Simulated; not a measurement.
Polarisability of neutral bohrium, [Rn] 5f14 6d5 7s2, at imaginary frequency. Calculated with a radial shooting solver on a logarithmic mesh with Libxc functionals: scalar-relativistic Kohn-Sham, exchange-only LDA, spin-polarised, spherical densities, finite nucleus; open shells are filled with parallel spins first (spin-orbit coupling, left out, can overturn this in heavy ions); Fermi nuclear charge, rms radius 5.97 fm (estimated from 0.836 A^(1/3) + 0.57 fm). Response by self-consistent Sternheimer equations with the Hartree and adiabatic exchange-only LDA kernel, the relativistic mass of each level held fixed and spin-orbit coupling left out.

w (hartree)  alpha1(iw) (bohr^3)
0.00266                    56.91
0.0143                     56.70
0.0360                     55.59
0.0697                     52.42
0.118                      46.31
0.186                      37.84
0.280                      28.72
0.413                      20.49
0.605                      13.84
0.892                      8.882
1.35                       5.380
2.12                       3.016
3.59                       1.495
6.94                      0.5831
17.5                      0.1319

Static values: alpha1 = 56.91 bohr^3 (8.434 angstrom^3; uncoupled 120.7). C6 = 735.6, triple-dipole C9 = 28410 atomic units. One-pole (London) frequency 4 C6 / (3 alpha1^2) = 0.303 hartree, against 0.169 for minus the highest occupied eigenvalue. Recommended static value: 38 bohr^3 (Schwerdtfeger and Nagle, 2023 table).

The run behind this took 2.3 s of wall time on one thread (processor not recorded).
